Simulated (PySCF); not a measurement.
Mt⁹⁷⁺ (meitnerium, charge +97): Hartree-Fock from Schrödinger to Dirac-Coulomb

Occupied: 1s1/2, 2s1/2, 2p1/2, 2p3/2, 3s1/2. Hartree-Fock calculated with PySCF 2.14 in an even-tempered Gaussian basis (18 s from 21 bohr⁻², ratio 2.3; 17 p from 26 bohr⁻², ratio 2.3), Gaussian nucleus throughout. NR is non-relativistic, sf-X2C the spin-free one-electron X2C Hamiltonian, X2C adds the bare one-electron spin-orbit term, X2C-SNSO screens it by Boettger's factors, DC is four-component Dirac-Coulomb, and the Gaunt term is added at first order (total energies over the DC spinors, levels after relaxing the spinors in that mean field). QED terms are absent. Levels marked empty are virtual spinors of this ion; the basis has s and p functions only, so 3d, which can lie below the n = 4 levels, is absent.

```tsv
Hamiltonian	E (hartree)	E − E(DC) (hartree)	CPU seconds
NR	-23948.7458	4913.4154	0.63
sf-X2C	-28603.6240	258.5372	0.47
X2C	-28841.4597	20.7015	0.47
X2C-SNSO	-28830.6522	31.5090	0.47
DC	-28862.1612	0.0000	33
DC+Gaunt	-28805.1209	57.0403	58
```

```csv
level (eV),NR,sf-X2C,X2C,X2C-SNSO,DC,DC+Gaunt
1s1/2,-154055.8,-189803.7,-189606.4,-189615.4,-190019.4,-189099.2
2s1/2,-35803.5,-46607.8,-46556.9,-46559.1,-46637.8,-46516.9
2p1/2,-35204.3,-38299.3,-45839.9,-45624.7,-45720.1,-45516.7
2p3/2,-35204.3,-38299.3,-36102.4,-36138.4,-36177.6,-36071.2
3s1/2,-15279.7,-18710.4,-18701.0,-18701.4,-18720.7,-18687.6
3p1/2 (empty),-14922.2,-16199.4,-18249.6,-18193.3,-18218.9,-18167.1
3p3/2 (empty),-14922.2,-16199.4,-15572.7,-15583.0,-15592.1,-15564.0
4s1/2 (empty),-8352.4,-9795.6,-9791.9,-9792.1,-9799.4,-9787.0
```

```csv
interval (eV),sf-X2C,X2C,X2C-SNSO,DC,DC+Gaunt
2p3/2 − 2p1/2,1.856e-11,9737,9486,9543,9446
3p3/2 − 3p1/2,1.609e-10,2677,2610,2627,2603
```

Weight of the small component: 1s1/2 0.192, 2s1/2 0.0479, 2p1/2 0.0482, 2p3/2 0.0376, 3s1/2 0.0188, 3p1/2 0.0187, 3p3/2 0.0158, 4s1/2 0.00976.

Koopmans' value for the highest occupied level at DC+Gaunt: 18687.6 eV, against an ionisation energy of 18700 ± 400 eV (theoretical estimate listed by NIST; NIST Atomic Spectra Database, ionization energies); the former lacks relaxation, correlation, QED and recoil.

The whole ladder took 100 s of wall time on 1 thread of Intel(R) Xeon(R) Platinum 8259CL CPU @ 2.50GHz (shared host), launched as `OMP_NUM_THREADS=1 python relrun2.py TASK.json OUT` (a driver that calls PySCF for each Hamiltonian).
